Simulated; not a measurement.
Someone meant to run PBE/aug-cc-pVDZ on N₂O, charge +1, doublet, at a GFN2-xTB geometry (a state made from the parent by changing its charge; the spin is typed, not shown lowest).

The input:
Input:
```yaml
crystal:
  periodic: [false, false, false]
  atoms:
    - {symbol: N, position_ang: [-0.00000000, -0.00000000, -1.18125411]}
    - {symbol: N, position_ang: [-0.00000000, -0.00000000, -0.04900305]}
    - {symbol: O, position_ang: [0.00000000, 0.00000000, 1.07647501]}
basis:
  gaussian:
    orbitals: aug-cc-pVDZ
hamiltonian:
  xc: peb
total_charge: 1
magnetization: {spin_polarized: true, initial_magnetization: 1}
```

The log (banner, timings and long lists left out):

```
Error: YAML parse error: error: line 11 column 7: hamiltonian.xc: unknown variant `peb`, expected one of `lda`, `lda-pw`, `pw92`, `pbe`, `pbesol`, `rpbe`, `revpbe`, `blyp`, `pbe0`, `revpbe0`, `b3lyp`, `b3lyp5`, `hse06`, `wpbeh`, `hiss`, `lc_wpbe`, `cam_b3lyp`, `hf`, `r2scan`, `r2scanh`, `r2scan0`, `r2scan50`
  --> <input>:11:7
   |
 9 |     orbitals: aug-cc-pVDZ
10 | hamiltonian:
11 |   xc: peb
   |       ^ hamiltonian.xc: unknown variant `peb`, expected one of `lda`, `lda-pw`, `pw92`, `pbe`, `pbesol`, `rpbe`, `revpbe`, `blyp`, `pbe0`, `revpbe0`, `b3lyp`, `b3lyp5`, `hse06`, `wpbeh`, `hiss`, `lc_wpbe`, `cam_b3lyp`, `hf`, `r2scan`, `r2scanh`, `r2scan0`, `r2scan50`
12 | total_charge: 1
13 | magnetization: {spin_polarized: true, initial_magnetization: 1}
   |
```

### Question
Find the mistake and give the fix.

### Answer
The functional is misspelt as peb. The program stops before any SCF cycle: `Error: YAML parse error: error: line 11 column 7: hamiltonian.xc: unknown variant 'peb', expected one of 'lda', 'lda-pw', 'pw92', 'pbe', 'pbesol', 'rpbe', 'revpbe', 'blyp', 'pbe0', 'revpbe0', 'b3lyp', 'b3lyp5', 'hse06', 'wpbeh', 'hiss', 'lc_wpbe', 'cam_b3lyp',`. Mend: type pbe.
Input:
```diff
 hamiltonian:
-  xc: peb
+  xc: pbe
 total_charge: 1
```
The mended run converges to -184.03968 Eh.
